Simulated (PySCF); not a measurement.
C7H9N.
Atom-mapped SMILES: `[CH3:1][CH:2]=[C:3]=[CH:4][C@H:5]([CH3:6])[C:7]#[N:8]` (hydrogens: H9, H10, H11 on C1; H12 on C2; H13 on C4; H14 on C5; H15, H16, H17 on C6)

Cartesian coordinates in Å at the GFN2-xTB level; atoms count from 1:
```xyz
17
C7H9N angstrom
C      3.034   -0.492    0.602
C      2.169   -0.055   -0.541
C      0.888   -0.246   -0.608
C     -0.396   -0.425   -0.644
C     -1.394    0.580   -0.104
C     -2.408   -0.091    0.829
C     -2.081    1.177   -1.228
N     -2.626    1.625   -2.127
H      3.799   -1.183    0.248
H      3.538    0.371    1.036
H      2.444   -0.983    1.372
H      2.679    0.440   -1.358
H     -0.826   -1.312   -1.091
H     -0.859    1.376    0.428
H     -3.121    0.640    1.205
H     -1.890   -0.543    1.673
H     -2.956   -0.867    0.298
```

Computed at PBE0/pcSseg-1 (PySCF, non-relativistic), with Q(14N) = 0.02044 b: N8, 14N (I = 1): χzz = -4.622 MHz, η = 0.039.

Task: Find the zero-field quadrupole resonance frequencies of 14N at N8.

Result: From ν± = (3/4)|χ|(1 ± η/3) and ν0 = |χ|η/2: ν+ 3.512 MHz, ν− 3.421 MHz, ν0 0.091 MHz (nitrile nitrogen).

In a crystal, neighbours and librations shift these lines. One conformer (not necessarily the lowest) at the GFN2-xTB geometry, without solvent, vibrations or thermal averaging. GFN2-xTB bond lengths can be off by several hundredths of an ångström, more for odd bonds, and the gradients follow them. A larger basis could move these couplings by a tenth or more.

Run time: the PBE0/pcSseg-1 NMR shielding run behind this (17 atoms in its input) took 99 s on one thread (processor not recorded).
